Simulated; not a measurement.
Relaxation path of Al(Me)(OH) (ligands placed rigidly round Al1: bent 90). Level of theory: r2SCAN0/def2-TZVP, unrestricted.

```xyz
7

Al    -0.5164    -0.0003    -1.3783
C      0.9293    -0.0003     0.0674
H      0.4900    -0.0736     1.0650
H      1.5464     0.9015     0.0480
H      1.5985    -0.8550    -0.0620
O     -1.6875    -0.0003    -0.2072
H     -2.3602     0.0282     0.4670
```
Charge 0, spin multiplicity 2.

Energy above the end point at the optimiser's evaluations (trial steps that it rejected included):

```tsv
evaluation	kcal/mol
1	16.58
5	3.43
9	3.23
13	0.14
17	0.03
21	0.03
24	0.02
28	0.02
32	0.01
36	0.00
40	0.00
44	0.00
```

Distances along the way (Å):

```json
[
 {"evaluation": "1", "Al1–C2": "2.04", "Al1–O6": "1.66", "C2–H5": "1.09"},
 {"evaluation": "9", "Al1–C2": "1.97", "Al1–O6": "1.66", "C2–H5": "1.09"},
 {"evaluation": "18", "Al1–C2": "1.96", "Al1–O6": "1.71", "C2–H5": "1.09"},
 {"evaluation": "26", "Al1–C2": "1.96", "Al1–O6": "1.70", "C2–H5": "1.09"},
 {"evaluation": "35", "Al1–C2": "1.96", "Al1–O6": "1.70", "C2–H5": "1.09"},
 {"evaluation": "44", "Al1–C2": "1.96", "Al1–O6": "1.70", "C2–H5": "1.09"}
]
```

Outcome: the intended bonds are there, in a shape that is bent, 115°; minimum (Cs). On the way the run lingered on a plateau 3.43 kcal/mol above its end. <S²> = 0.75.
